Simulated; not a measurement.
`CCCC(=O)CC` + `[SH][InH2]` → `C[S][InH2]` + `CCC(=O)CC`  (substitution at a C–C bond)

Gas-phase electronic energies from the program, PBE0-D4/def2-TZVP geometries. CBS: MP2 limit from def2 TZ/QZ plus the TZ coupled-cluster correction, frozen cores. DFT in def2-TZVPP. B3LYP here is the variant with VWN-RPA as its local correlation; programs differ in this. HSE06 is defined as in plane-wave codes. Elements past krypton have def2 core potentials. For In outer-core shells are correlated without core-valence functions, which leaves a few kJ/mol of doubt a bond. Each species was taken in one conformer, which may not be the lowest.

| level | ΔE (kJ/mol) | difference from CCSD(T)/CBS |
| --- | --- | --- |
| LDA (SPW92) | 15.7 | 0.0 |
| PBE-D4 | 11.1 | -4.6 |
| revPBE-D4 | 11.4 | -4.3 |
| BLYP-D4 | 10.5 | -5.2 |
| r2SCAN-D4 | 13.5 | -2.2 |
| B97M-V | 15.6 | -0.1 |
| PBE0-D4 | 14.5 | -1.2 |
| B3LYP-D4 | 13.3 | -2.4 |
| HSE06-D4 | 14.2 | -1.5 |
| BHLYP-D4 | 16.1 | 0.4 |
| CAM-B3LYP-D4 | 17.1 | 1.4 |
| ωB97X-V | 17.2 | 1.5 |
| ωB97M-V | 17.1 | 1.4 |
| B2PLYP | 13.7 | -2.0 |
| PBE-QIDH | 16.5 | 0.8 |
| PBE | 9.4 | -6.3 |
| BLYP | 7.7 | -8.0 |
| r2SCAN | 12.6 | -3.1 |
| PBE0 | 12.9 | -2.8 |
| B3LYP | 11.2 | -4.5 |
| r2SCANh | 13.5 | -2.2 |
| r2SCAN0 | 14.8 | -0.9 |
| HSE06 | 12.7 | -3.0 |
| BHLYP | 15.5 | -0.2 |
| CAM-B3LYP | 15.5 | -0.2 |
| HF/def2-SVP | 24.1 | 8.4 |
| MP2/def2-SVP | 27.5 | 11.8 |
| CCSD/def2-SVP | 28.1 | 12.4 |
| CCSD(T)/def2-SVP | 27.7 | 12.0 |
| HF/def2-TZVPP | 17.8 | 2.1 |
| MP2/def2-TZVPP | 18.1 | 2.4 |
| SCS-MP2/def2-TZVPP | 17.8 | 2.1 |
| CCSD/def2-TZVPP | 20.4 | 4.7 |
| CCSD(T)/def2-TZVPP | 19.4 | 3.7 |
| HF/def2-QZVPP | 17.7 | 2.0 |
| MP2/def2-QZVPP | 16.0 | 0.3 |
| SCS-MP2/def2-QZVPP | 15.8 | 0.1 |
| HF/CBS(def2) | 17.7 | 2.0 |
| MP2/CBS(def2) | 14.4 | -1.3 |
| CCSD/CBS(def2) | 16.8 | 1.1 |
| CCSD(T)/CBS | 15.7 | 0 |

Largest T1 diagnostic among the species: 0.014.

Leaving LDA and LC-ωPBE aside and taking each functional with its dispersion term where it has one, the values spread over 6.7 kJ/mol, from BLYP-D4 to ωB97X-V. LDA lies +6.3 kJ/mol from PBE without D4. At CCSD(T), def2-SVP lies +12.0 kJ/mol from the extrapolated value and def2-TZVPP +3.7 kJ/mol. From BLYP to BHLYP (50 % exact exchange), in def2-TZVPP and without D4, ΔE moves by +7.8 kJ/mol.

CCSD(T)/CBS has its own doubt, a few kJ/mol and more with outer-core shells, so smaller differences from it don't rank the levels.

Wall times of runs on species here (5 to 19 atoms): BLYP-D4/def2-TZVPP single point (4 runs), 0.96 to 4.5 s each on 2 threads, plus one NVIDIA H100 GPU for 2 of the runs; LC-wPBE/def2-TZVPP single point (4 runs), 1.5 to 5.5 s each on 2 threads, plus one NVIDIA H100 GPU for 2 of the runs; B97M-V/def2-TZVPP single point (4 runs), 2.5 to 21 s each on 2 threads, plus one NVIDIA H100 GPU for 2 of the runs; PBE0-D4/def2-TZVP vibrational analysis (3 runs), 27 s to 3.7 min each on 2 threads, plus one NVIDIA H100 GPU for one of the runs. The processor was AMD EPYC 7R13 (where recorded). Some hosts and some GPUs were shared with other jobs. The program was a development build.
